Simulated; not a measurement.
Fractional charge and spin in the 6s shell of californium: the spin-up occupation runs from 0 to 1 and the spin-down occupation from 0 to 1; the fullest corner is Cf3+, [Xe] 4f14 5d10 5f(up 4.5, down 4.5) 6p6 6s(up 1, down 1). All-electron calculation, scalar-relativistic Kohn-Sham, PBE, spin-polarised, spherical densities, finite nucleus; Fermi nuclear charge, rms radius of each element as measured or else 0.836 A^(1/3) + 0.57 fm. Program: a radial shooting solver on a logarithmic mesh with Libxc functionals. Energy (eV) above the fullest corner. The planes named below are the two flat planes that join the four corners, with an edge along up + down = one added electron.

| down \ up | 0 | 0.25 | 0.5 | 0.75 | 1 |
|---|---|---|---|---|---|
| 0 | 198.985 | 170.731 | 143.431 | 117.078 | 91.663 |
| 0.25 | 170.731 | 143.485 | 117.184 | 91.820 | 67.384 |
| 0.5 | 143.431 | 117.184 | 91.873 | 67.488 | 44.021 |
| 0.75 | 117.078 | 91.820 | 67.488 | 44.072 | 21.563 |
| 1 | 91.663 | 67.384 | 44.021 | 21.563 | 0.000 |

Corners above the fullest one (they belong to Cf4+ and the next ion): (up 1, down 0) 91.663 eV, (up 0, down 1) 91.663 eV, (up 0, down 0) 198.98 eV. With half an added electron in each spin the energy lies 0.210 eV from the planes, and with half an added electron in spin up alone -1.893 eV. The planes are only a guide here: the flat-plane condition holds for ground states with one frontier orbital, while this shell lies below other occupied shells, so the corners above the fullest one are inner-hole states and not the ground states of those ions.

Timing: 15 timed runs behind this took 0.34 to 0.38 s of wall time each (median 0.36 s), on one thread (processor not recorded).
